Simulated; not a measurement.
Reactions of CH$_{5}$InOS$_{2}$, SMILES `C[O][In]([SH])[SH]`.

Program: an electronic-structure code. Geometries: PBE0-D4/def2-TZVP. ΔE: electronic, gas phase. CCSD(T)/CBS adds triple-zeta CCSD(T) − MP2 to the extrapolated MP2 energy (def2 sets, frozen cores). This one scheme is used for every species. Functionals use def2-TZVPP. Elements past krypton have def2 core potentials. For Br, Ge, In outer-core shells are correlated without core-valence functions, which leaves a few kJ/mol of doubt a bond. Scalar relativity is left out up to krypton. One conformer a species, not always the lowest.

```
                                                                                 reaction  r2SCAN-D4 (kJ/mol)  ωB97X-V (kJ/mol)
                         `C[O][In]([SH])[SH]` + `FC1=CB1` → `[SH][InH][SH]` + `COB1C=C1F`                 -81               -79
                    `C[O][In]([SH])[SH]` + `[F][ZnH]` → `[F][In]([SH])[SH]` + `C[O][ZnH]`                   8                 9
                       `C[O][In]([SH])[SH]` + `CCB(F)F` → `C[O][In]([F])[SH]` + `CCB(F)S`                 115               113
              `C[O][In]([SH])[SH]` + `[F][Ge][Br]` → `[SH][In]([SH])[Br]` + `C[O][Ge][F]`                 -82               -88
                           `C[O][In]([SH])[SH]` + `BNC` → `BN(C)C` + `[OH][In]([SH])[SH]`                 -36               -36
                           `C[O][In]([SH])[SH]` + `OCBF` → `COCBF` + `[OH][In]([SH])[SH]`                 -13               -16
                  `C[O][In]([SH])[SH]` + `OC[SiH2]F` → `C[O][In]([OH])[SH]` + `F[SiH2]CS`                  12                10
`C[O][In]([SH])[SH]` + `[Cl][In]([Cl])[Br]` → `[SH][In]([SH])[Cl]` + `C[O][In]([Cl])[Br]`                  -7                -7
```

(1) Give the CCSD(T)/CBS values in the same order. (An estimate is asked.)

Largest T1 diagnostic: 0.018, for `[F][ZnH]`.

## Answers

(1) Computed: -71, 15, 118, -84, -40, -13, 4, -7 kJ/mol.

Wall-clock times of runs on species here (3 to 12 atoms): PBE0-D4/def2-TZVPP single point (24 runs), 0.7 to 8 s each on 2 to 4 threads; wB97X-V/def2-TZVPP single point (24 runs), 1.9 to 17 s each on 2 to 4 threads; PBE0-D4/def2-TZVP relaxation (24 runs), 4.6 s to 3.5 min each on 2 to 4 threads, plus one NVIDIA H100 GPU for 2 of the runs; PBE0-D4/def2-TZVP vibrational analysis (20 runs), 9.5 s to 5 min each on 2 to 4 threads, plus one NVIDIA H100 GPU for one of the runs. They ran on various AMD EPYC, Arm Neoverse and Intel Xeon processors (where recorded). Some hosts and some GPUs were shared, and the program was a development build.
